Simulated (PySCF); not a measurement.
InAt: energy against distance

Set-up: PySCF, scalar-relativistic core potentials, basis sets In cc-pVDZ-PP with ECP28, At cc-pVDZ-PP with ECP60. Energies in eV from In + At in their ground configurations at the same level. All curves are PBE0. state 1: ¹Σ⁺ (singlet), closed shell; state 2: ³Π (triplet), unpaired electrons σ ↑, π ↑, a second solution, started from another occupation.

| R (Å) | state 1 | state 2 |
| --- | --- | --- |
| 2.478 | -2.594 |  |
| 2.594 | -3.059 | -0.2068 |
| 2.709 | -3.306 | -0.3969 |
| 2.796 | -3.390 | -0.4550 |
| 2.882 | -3.411 | -0.4660 |
| 2.969 | -3.386 | -0.4466 |
| 3.084 | -3.300 | -0.3943 |
| 3.228 | -3.139 | -0.3133 |
| 3.401 | -2.901 |  |
| 3.631 | -2.558 |  |

Question: Put a parabola through the three lowest points of the state 1 curve and estimate Re, k and ωe (reduced mass 74.27 u; 1 eV/Å² = 0.16022 mdyn/Å; ωe = 1302.8·√(k/μ) cm⁻¹).

Answer: Through R = 2.796, 2.882, 2.969 Å the second-order coefficient is 3.07 eV/Å², so Re ≈ 2.879 Å, k ≈ 0.985 mdyn/Å and ωe ≈ 150 cm⁻¹. A polynomial fit of higher order to the unrounded PBE0 energies gives Re = 2.874 Å, k = 1.02 mdyn/Å, ωe = 153 cm⁻¹; anharmonicity and rounding make the difference.

The higher-order fit for each curve: state 1: Re = 2.874 Å, ωe = 153 cm⁻¹, De = 3.41 eV; state 2: Re = 2.864 Å, ωe = 127 cm⁻¹, minimum 0.467 eV below the ground-state fragments.

Spin–orbit coupling is left out, which matters for elements this heavy, above all for dissociation energies. Counting both spins, an empty level lies below a filled one in some of these solutions, because spin and occupation are held.
